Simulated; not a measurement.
Reactions of ClFH₃InOSi, SMILES `[F][In]([Cl])[O][SiH3]`.

Isolated molecules relaxed with PBE0-D4/def2-TZVP; ΔE leaves out vibrations. CBS: MP2 limit from def2 TZ/QZ plus the TZ coupled-cluster correction, frozen cores. This one scheme is used for every species. DFT in def2-TZVPP. B3LYP here is the variant with VWN-RPA as its local correlation; programs differ in this. Elements past krypton have def2 core potentials. For Ge, In, Mg, Se outer-core shells are correlated without core-valence functions, which leaves a few kJ/mol of doubt a bond. Scalar relativity is left out up to krypton. Each species was taken in one conformer, which may not be the lowest.

| reaction | CCSD(T)/CBS(def2) (eV) |
| --- | --- |
| `[F][In]([Cl])[O][SiH3]` + `O[SiH2][GeH2][SH]` → `[SiH3][O][In]([SH])[Cl]` + `O[SiH2][GeH2][F]` | ? |
| `[F][In]([Cl])[O][SiH3]` + `CC(C)(C)CS` → `C[C](C)(C)[In]([F])[Cl]` + `[SiH3]OCS` | ? |
| `[F][In]([Cl])[O][SiH3]` + `[OH][In]([OH])[SH]` → `[F][In]([SH])[O][SiH3]` + `[OH][In]([OH])[Cl]` | -0.09 |
| `[F][In]([Cl])[O][SiH3]` + `CO[SiH](Cl)OC` → `C[O][In]([F])[Cl]` + `CO[SiH](Cl)O[SiH3]` | -0.03 |
| `[F][In]([Cl])[O][SiH3]` + HCl → `[F][In]([Cl])[Cl]` + `O[SiH3]` | -0.69 |
| `[F][In]([Cl])[O][SiH3]` + `C=NCO[SiH3]` → `[SiH3][O][In]([Cl])[O][SiH3]` + `C=NCF` | ? |
| `[F][In]([Cl])[O][SiH3]` + H₂ → `[F][InH][Cl]` + `O[SiH3]` | 0.09 |
| `[F][In]([Cl])[O][SiH3]` + `[CH3][Al-]1([Cl])[O]C=CC=[O+]1` → `[F][In-]1([Cl])[O]C=CC=[O+]1` + `[CH3][Al]([Cl])[O][SiH3]` | -0.04 |
| `[F][In]([Cl])[O][SiH3]` + `[MgH][N]([SiH3])[SiH3]` → `[F][In]([Cl])[N]([SiH3])[SiH3]` + `[MgH][O][SiH3]` | -0.59 |
| `[F][In]([Cl])[O][SiH3]` + H₂Se → `[F][In]([Cl])[SeH]` + `O[SiH3]` | -0.81 |

Q: Fill in the missing values. (An estimate is asked.)

A: the program gave: `[F][In]([Cl])[O][SiH3]` + `O[SiH2][GeH2][SH]` → `[SiH3][O][In]([SH])[Cl]` + `O[SiH2][GeH2][F]`: -0.56 eV; `[F][In]([Cl])[O][SiH3]` + `CC(C)(C)CS` → `C[C](C)(C)[In]([F])[Cl]` + `[SiH3]OCS`: +1.08 eV; `[F][In]([Cl])[O][SiH3]` + `C=NCO[SiH3]` → `[SiH3][O][In]([Cl])[O][SiH3]` + `C=NCF`: 0.00 eV.

Largest T1 diagnostic: 0.018, for `[F][In-]1([Cl])[O]C=CC=[O+]1`.

Wall-clock times of runs on species here (2 to 18 atoms): PBE0-D4/def2-TZVPP single point (29 runs), 0.05 to 18 s each on 2 to 4 threads, plus one NVIDIA H100 GPU for 7 of the runs; PBE0-D4/def2-TZVP vibrational analysis (20 runs), 0.15 s to 4.4 min each on 2 to 4 threads, plus one NVIDIA H100 GPU for 4 of the runs. They ran on various AMD EPYC, Arm Neoverse and Intel Xeon processors (where recorded). Some hosts and some GPUs were shared, and the program was a development build.
